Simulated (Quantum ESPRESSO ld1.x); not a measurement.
Neutral berkelium, configuration [Rn] 5f(up 6, down 3) 7s2 (spins set by hand, not the high-spin state). Calculated with ld1.x of Quantum ESPRESSO 7.5: scalar-relativistic Kohn-Sham, LDA (Slater exchange, Perdew-Wang correlation), spin-polarised, spherical densities, point nucleus.

Normalised radial functions P(r) = r R(r), r in bohr:

| r | 6p up | 6p down | 7s up |
|---|---|---|---|
| 0.001598 | 0.0056 | 0.0055 | 0.0306 |
| 0.001876 | 0.0072 | 0.0071 | 0.0330 |
| 0.002201 | 0.0092 | 0.0091 | 0.0354 |
| 0.002583 | 0.0118 | 0.0116 | 0.0376 |
| 0.003031 | 0.0150 | 0.0148 | 0.0395 |
| 0.003557 | 0.0192 | 0.0189 | 0.0409 |
| 0.004175 | 0.0243 | 0.0240 | 0.0417 |
| 0.004899 | 0.0308 | 0.0304 | 0.0416 |
| 0.005749 | 0.0388 | 0.0382 | 0.0403 |
| 0.006801 | 0.0490 | 0.0484 | 0.0374 |
| 0.007981 | 0.0608 | 0.0599 | 0.0327 |
| 0.009366 | 0.0746 | 0.0736 | 0.0261 |
| 0.01099 | 0.0904 | 0.0891 | 0.0171 |
| 0.0129 | 0.1078 | 0.1063 | 0.0060 |
| 0.01514 | 0.1261 | 0.1244 | -0.0072 |
| 0.01776 | 0.1439 | 0.1419 | -0.0217 |
| 0.02084 | 0.1591 | 0.1570 | -0.0364 |
| 0.02446 | 0.1689 | 0.1665 | -0.0495 |
| 0.0287 | 0.1694 | 0.1670 | -0.0588 |
| 0.03368 | 0.1565 | 0.1543 | -0.0617 |
| 0.03985 | 0.1244 | 0.1227 | -0.0551 |
| 0.04676 | 0.0738 | 0.0727 | -0.0382 |
| 0.05487 | 0.0048 | 0.0047 | -0.0111 |
| 0.0644 | -0.0761 | -0.0751 | 0.0227 |
| 0.07557 | -0.1559 | -0.1537 | 0.0566 |
| 0.08868 | -0.2153 | -0.2123 | 0.0808 |
| 0.1041 | -0.2325 | -0.2293 | 0.0852 |
| 0.1221 | -0.1900 | -0.1874 | 0.0629 |
| 0.1433 | -0.0840 | -0.0828 | 0.0148 |
| 0.1682 | 0.0668 | 0.0659 | -0.0468 |
| 0.1989 | 0.2260 | 0.2229 | -0.1017 |
| 0.2335 | 0.3177 | 0.3134 | -0.1187 |
| 0.274 | 0.2997 | 0.2956 | -0.0853 |
| 0.3215 | 0.1559 | 0.1537 | -0.0068 |
| 0.3773 | -0.0780 | -0.0771 | 0.0885 |
| 0.4428 | -0.3189 | -0.3146 | 0.1573 |
| 0.5196 | -0.4653 | -0.4588 | 0.1615 |
| 0.6097 | -0.4412 | -0.4348 | 0.0884 |
| 0.7155 | -0.2333 | -0.2294 | -0.0394 |
| 0.8397 | 0.1011 | 0.1003 | -0.1721 |
| 0.9854 | 0.4609 | 0.4550 | -0.2550 |
| 1.166 | 0.7567 | 0.7477 | -0.2494 |
| 1.368 | 0.8968 | 0.8885 | -0.1510 |
| 1.605 | 0.8897 | 0.8856 | 0.0136 |
| 1.884 | 0.7693 | 0.7710 | 0.2041 |
| 2.211 | 0.5895 | 0.5961 | 0.3788 |
| 2.594 | 0.4025 | 0.4116 | 0.5058 |
| 3.044 | 0.2446 | 0.2536 | 0.5686 |
| 3.573 | 0.1314 | 0.1385 | 0.5656 |
| 4.192 | 0.0616 | 0.0662 | 0.5070 |
| 4.92 | 0.0247 | 0.0272 | 0.4111 |
| 5.82 | 0.0078 | 0.0088 | 0.2945 |
| 6.83 | 0.0021 | 0.0025 | 0.1905 |
| 8.015 | 0.0004 | 0.0005 | 0.1085 |
| 9.405 | 0.0001 | 0.0001 | 0.0536 |
| 11.04 | 0.0000 | 0.0000 | 0.0226 |
| 12.95 | 0.0000 | 0.0000 | 0.0080 |

6p up: eigenvalue -24.414 eV, 4 radial nodes at r = 0.0554, 0.157, 0.359, 0.803 bohr, <r> = 1.68 bohr, 90 % of the charge inside 2.45 bohr. 6p down: eigenvalue -23.347 eV, 4 radial nodes at r = 0.0554, 0.157, 0.359, 0.803 bohr, <r> = 1.70 bohr, 90 % of the charge inside 2.47 bohr. 7s up: eigenvalue -4.209 eV, 6 radial nodes at r = 0.0139, 0.0580, 0.149, 0.325, 0.684, 1.59 bohr, <r> = 3.90 bohr, 90 % of the charge inside 5.78 bohr.

Time and hardware: the calculation behind this took 1.1 s of wall time on one thread of Intel Xeon at 2.6 GHz. The host was shared with other jobs.
